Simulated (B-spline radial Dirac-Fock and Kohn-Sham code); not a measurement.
**Elastic scattering of 435 eV electrons by atomic einsteinium**

Calculated with a radial B-spline solver, using relativistic (Dirac) partial waves in the static field of the Dirac-Fock atom with Furness-McCarthy exchange, without polarisation or absorption potentials.

The run's input, task.json:

```json
{"items": [{
  "Z": 99,
  "q": 0,
  "cfg": [[1, 0, 2], [2, 0, 2], [2, 1, 6], [3, 0, 2], [3, 1, 6], [3, 2, 10], [4, 0, 2], [4, 1, 6], [4, 2, 10], [4, 3, 14], [5, 0, 2], [5, 1, 6], [5, 2, 10], [5, 3, 11], [6, 0, 2], [6, 1, 6], [7, 0, 2]],
  "A": 252,
  "rrms": 5.8505,
  "do": "elastic",
  "energies": [[435.0, 0]],
  "theta": [0, 0.5, 1, 2, 4, 8, 12, 16, 24, 32, 45, 60, 75, 90, 105, 120, 135, 150, 165, 180]
}]}
```

Launch: `python xray2_run.py task.json out`

```csv
θ (°),dσ/dΩ (Å²/sr),Sherman function
0,52.2,0.000
0.5,51.8,0.000
1,50.6,0.000
2,46.2,-0.001
4,32.9,-0.002
8,11.4,-0.004
12,4.03,-0.002
16,2.02,0.014
24,1.15,0.055
32,0.569,0.075
45,0.0317,-0.490
60,0.342,0.004
75,0.0989,0.173
90,0.0489,-0.407
105,0.126,-0.233
120,0.00983,-0.271
135,0.0539,0.207
150,0.00438,0.365
165,0.173,-0.042
180,0.434,0.000
```

**Question.** What integrated cross sections go with this distribution?

**Answer.** The total elastic cross section is 4.42 Å², the first transport cross section 1.13 Å² and the second, weighted with (3/2) sin²θ, 1.60 Å². The mean deflection is ⟨1 − cos θ⟩ = 0.257, and 9.9 % of the collisions scatter beyond 90°.

On this grid of angles the cross section has minima near 45°, 90°, 120°, 150°, from interference among the few low partial waves with large phase shifts.
